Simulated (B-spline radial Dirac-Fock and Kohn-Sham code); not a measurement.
# The free polonium atom: differential elastic cross section for electrons at 2.23 keV

The computed values come from a radial atomic solver: relativistic (Dirac) partial waves in the static field of the Dirac-Fock atom with Furness-McCarthy exchange, without polarisation or absorption potentials.

| θ (°) | dσ/dΩ (a₀²/sr) | Sherman function |
| --- | --- | --- |
| 5 | 68.4 | 0.000 |
| 10 | 11.8 | 0.002 |
| 15 | 3.52 | 0.004 |
| 20 | 1.56 | 0.000 |
| 25 | 0.871 | -0.011 |
| 30 | 0.531 | -0.024 |
| 35 | 0.348 | -0.029 |
| 40 | 0.248 | -0.015 |
| 45 | 0.188 | 0.017 |
| 50 | 0.149 | 0.058 |
| 55 | 0.119 | 0.093 |
| 60 | 0.0949 | 0.109 |
| 65 | 0.0741 | 0.094 |
| 70 | 0.0570 | 0.037 |
| 75 | 0.0445 | -0.067 |
| 80 | 0.0379 | -0.186 |
| 85 | 0.0377 | -0.244 |
| 90 | 0.0434 | -0.208 |
| 95 | 0.0527 | -0.127 |
| 100 | 0.0624 | -0.044 |
| 105 | 0.0685 | 0.027 |
| 110 | 0.0677 | 0.091 |
| 115 | 0.0585 | 0.155 |
| 120 | 0.0422 | 0.237 |
| 125 | 0.0230 | 0.372 |
| 130 | 0.00773 | 0.624 |
| 135 | 0.00451 | -0.145 |
| 140 | 0.0210 | -0.337 |
| 145 | 0.0621 | -0.215 |
| 150 | 0.129 | -0.144 |
| 155 | 0.217 | -0.100 |
| 160 | 0.317 | -0.070 |
| 165 | 0.416 | -0.048 |
| 170 | 0.501 | -0.030 |
| 175 | 0.557 | -0.014 |

The total elastic cross section is 7.84 a₀², the first transport cross section 1.20 a₀² and the second, weighted with (3/2) sin²θ, 1.15 a₀². The mean deflection is ⟨1 − cos θ⟩ = 0.153, and 6.6 % of the collisions scatter beyond 90°.

On this grid of angles the cross section has minima near 85°, 135°.

Phase shifts modulo π (rad) for κ = −1 to −5: 0.230, 1.336, -0.478, 1.028, -0.239.
